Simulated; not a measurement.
The numbers below are computed, except where a source is named.
The tin ion Sn2+, configuration [Kr] 4d10 5s2 (the NIST ground configuration).

Level of theory: Dirac Kohn-Sham, PBE, spin-unpolarised, spherical densities, point nucleus (a radial shooting solver on a logarithmic mesh with Libxc functionals).

Energy parts (eV):
| part | energy |
|---|---|
| total | -168118.342 |
| kinetic | 177031.614 |
| electron-nucleus | -407273.200 |
| Hartree | 66607.247 |
| exchange-correlation | -4484.003 |

Orbitals (lengths in bohr, moments of r in powers of bohr; <r^-3> diverges for s and p1/2):
orbital,occ.,eigenvalue (eV),<r>,<r^-3>,<r^2>,small-component weight
1s1/2,2,-29012.83,0.02905,-,0.001143,3.37e-02
2s1/2,2,-4393.456,0.1251,-,0.01851,7.14e-03
2p1/2,2,-4104.889,0.1058,-,0.01376,7.16e-03
2p3/2,4,-3874.246,0.1112,4301,0.01507,6.83e-03
3s1/2,2,-861.9950,0.3391,-,0.1316,2.06e-03
3p1/2,2,-744.8026,0.3299,-,0.1265,2.01e-03
3p3/2,4,-702.6854,0.3411,800.6,0.1350,1.92e-03
3d3/2,4,-495.6386,0.3125,125.8,0.1160,1.80e-03
3d5/2,6,-486.9454,0.3161,117.4,0.1185,1.78e-03
4s1/2,2,-151.2876,0.8186,-,0.7584,5.56e-04
4p1/2,2,-112.3356,0.8655,-,0.8562,4.95e-04
4p3/2,4,-104.7660,0.8952,143.8,0.9159,4.68e-04
4d3/2,4,-43.8251,1.083,15.57,1.390,3.24e-04
4d5/2,6,-42.7761,1.097,14.37,1.427,3.17e-04
5s1/2,2,-26.0859,2.217,-,5.536,8.59e-05

The highest occupied level is 5s1/2 at -26.086 eV. For comparison, the ionisation energy in NIST's Atomic Spectra Database is 30.506 eV (measured). In exact Kohn-Sham theory the highest level is minus the ionisation energy, but local and semilocal functionals leave it too shallow, through self-interaction and a potential that decays too fast; potentials with the right tail come closer. The density falls to 0.001 e/bohr^3 at r = 3.69 bohr.

Cost: the calculation behind this took 0.1 s of wall time on one thread (processor not recorded).
